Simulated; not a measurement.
Values are calculated unless marked as measured or tabulated.
Species: Mt I. Configuration: [Rn] 5f14 6d5 7s2 7p2 (a chosen configuration; the ground configuration is not known). Code: a radial shooting solver on a logarithmic mesh with Libxc functionals. Model: scalar-relativistic Kohn-Sham, PBE, spin-polarised, spherical densities, finite nucleus; open shells are filled with parallel spins first (spin-orbit coupling, left out, can overturn this in heavy ions); Fermi nuclear charge, rms radius 6.02 fm (estimated from 0.836 A^(1/3) + 0.57 fm).

Normalised radial functions P(r) = r R(r), r in bohr:

| r | 6p down |
|---|---|
| 0.0007524 | 0.0034 |
| 0.001045 | 0.0056 |
| 0.00145 | 0.0092 |
| 0.002013 | 0.0151 |
| 0.002794 | 0.0246 |
| 0.003879 | 0.0394 |
| 0.005385 | 0.0619 |
| 0.007475 | 0.0944 |
| 0.01038 | 0.1372 |
| 0.0144 | 0.1849 |
| 0.02 | 0.2203 |
| 0.02776 | 0.2096 |
| 0.03853 | 0.1109 |
| 0.05349 | -0.0830 |
| 0.07426 | -0.2736 |
| 0.1031 | -0.2500 |
| 0.1431 | 0.0907 |
| 0.1986 | 0.4088 |
| 0.2758 | 0.1552 |
| 0.3828 | -0.4692 |
| 0.5272 | -0.4739 |
| 0.7318 | 0.3650 |
| 1.016 | 1.0420 |
| 1.41 | 0.9201 |
| 1.958 | 0.4315 |
| 2.718 | 0.1120 |
| 3.773 | 0.0147 |
| 5.237 | 0.0008 |
| 7.27 | 0.0000 |
| 10.09 | 0.0000 |
| 14.01 | 0.0000 |

6p down: eigenvalue -56.135 eV, 4 radial nodes at r = 0.0471, 0.133, 0.299, 0.646 bohr, <r> = 1.24 bohr, 90 % of the charge inside 1.77 bohr.

Time and hardware: the calculation behind this needed 0.49 s of wall time on one thread (processor not recorded).
